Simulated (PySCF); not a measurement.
## Two-component Hartree-Fock for Np⁶⁶⁺ (neptunium, charge +66)

Start: [Ar] 3d9; 3d3/2 filled at m_j = -1/2, +1/2, +3/2; 3d5/2 filled at m_j = -5/2, -3/2, -1/2, +1/2, +3/2, +5/2. Calculated with PySCF 2.14 in an uncontracted even-tempered set (15 s from 23 bohr⁻², ratio 2.8; 13 p from 29 bohr⁻², ratio 2.8; 8 d from 29 bohr⁻², ratio 2.8; 3 f from 100 bohr⁻², ratio 3): generalised Hartree-Fock with the X2C-1e Hamiltonian and a Gaussian nucleus; one run each with spin-orbit coupling (SO) screened by Boettger's factors, then bare. This is a chosen level, not necessarily the ground level.

```csv
spinor shell,electrons,"ε, screened SO (eV)","ε, bare SO (eV)",weight of nominal j (bare SO),"rms radius, bare SO (bohr)"
1s1/2,2,-123813.5,-123809.7,1.000,0.0150
2s1/2,2,-26923.8,-26922.9,1.000,0.0607
2p1/2,2,-26127.5,-26216.9,1.000,0.0506
2p3/2,4,-22067.4,-22046.0,1.000,0.0604
3s1/2,2,-9847.7,-9847.5,1.000,0.152
3p1/2,2,-9496.1,-9517.6,1.000,0.144
3d3/2,3,-7995.0,-8011.0,1.000,0.138
3d5/2,6,-7790.4,-7781.0,1.000,0.143
```

Problem. Where does 3p3/2 lie, and what is the 3p spin-orbit splitting (bare SO)?

Solution. At -8491.3 eV, 1026.3 eV above 3p1/2.

```json
{"quantity": "E (hartree)", "screened SO": "-24740.74083", "bare SO": "-24744.85399"}
{"quantity": "M_J", "screened SO": "3/2", "bare SO": "3/2"}
{"quantity": "⟨J²⟩", "screened SO": "3.750", "bare SO": "3.750"}
{"quantity": "⟨L²⟩", "screened SO": "6.176", "bare SO": "6.186"}
{"quantity": "⟨S²⟩", "screened SO": "0.926", "bare SO": "0.936"}
```

Each row is a mean over spinors that exchange with the open shell spreads.

Breit and QED terms are absent; they matter most for the inner s and p1/2 levels.

Densities and radii are taken from the X2C orbitals without a picture-change correction, which distorts them close to the nucleus.
